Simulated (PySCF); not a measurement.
This PySCF input asks for the NMR shieldings of SMILES C#C[Si@H]([SeH])N(C)C, C$_{4}$H$_{9}$NSeSi; the geometry comes from GFN2-xTB.

```python
import basis_set_exchange as bse
import numpy as np
from pyscf import gto, dft
from pyscf.prop import nmr

atoms = """
C     2.492875    2.123609   -0.103807
C     1.836966    1.213040    0.326383
Si    0.888549   -0.220982    1.011452
Se    1.988880   -2.191236    0.532022
N    -0.618705   -0.219844    0.192504
C    -1.471871   -1.379940    0.099820
C    -1.342913    1.014022    0.011391
H     3.056553    2.926295   -0.485147
H     0.904603   -0.174489    2.479753
H     1.949505   -2.034740   -0.890852
H    -1.951953   -1.408240   -0.882339
H    -0.883854   -2.286816    0.225240
H    -2.256179   -1.363697    0.864917
H    -2.079811    1.168319    0.807533
H    -0.649108    1.850096    0.012105
H    -1.871137    0.993548   -0.944902
"""
names = dict.fromkeys(["C", "Si", "Se", "N", "H"], "pcSseg-1")
basis = {el: gto.basis.parse(bse.get_basis(n, elements=[el], fmt="nwchem")) for el, n in names.items()}
mol = gto.M(atom=atoms, basis=basis, charge=0, verbose=0)
mf = dft.RKS(mol, xc="PBE0")
mf.grids.level = 2
mf.grids.alignment = dft.numint.BLKSIZE   # the property module wants whole blocks of grid points
mf.conv_tol = 1e-9
mf.kernel()

calc = nmr.RKS(mf)   # GIAO
C = mf.mo_coeff
Co = C[:, mf.mo_occ > 0]
resp = mf.gen_response(singlet=True, hermi=2)
def vind(x):   # induced exchange potential for any number of trial vectors
    d = np.einsum("pi,xij,qj->xpq", C, 2 * x.reshape(-1, C.shape[1], Co.shape[1]), Co, optimize=True)
    return np.einsum("xpq,pi,qj->xij", resp(d - d.transpose(0, 2, 1)), C, Co, optimize=True).ravel()
mo1, _ = nmr.rhf.solve_mo1(calc, with_cphf=vind)
sigma = calc.kernel(mo1)
for i, s in enumerate(sigma):   # ppm
    print("%2d %-2s %9.2f" % (i, mol.atom_pure_symbol(i), np.trace(s) / 3))
```

Problem. Give the expected output.

Solution. 
```
 0 C      83.54
 1 C      96.94
 2 Si    378.18
 3 Se   2119.74
 4 N     238.58
 5 C     148.05
 6 C     146.86
 7 H      29.58
 8 H      26.14
 9 H      31.13
10 H      29.39
11 H      27.84
12 H      29.46
13 H      29.27
14 H      28.16
15 H      29.21
```

These numbers come from an equivalent density-fitted implementation of the same equations, which agrees with the script to about 0.01 ppm for H and up to a few tenths of a ppm for heavy atoms, so last digits may differ.

Relativistic effects, spin–orbit coupling among them, are left out; they matter for Se and for the light atoms bonded to it.

Size and cost of the density-fitted run: 195 basis functions, 62 s wall time on 1 thread of an Arm Neoverse N1, shared host; peak memory 1 GiB.
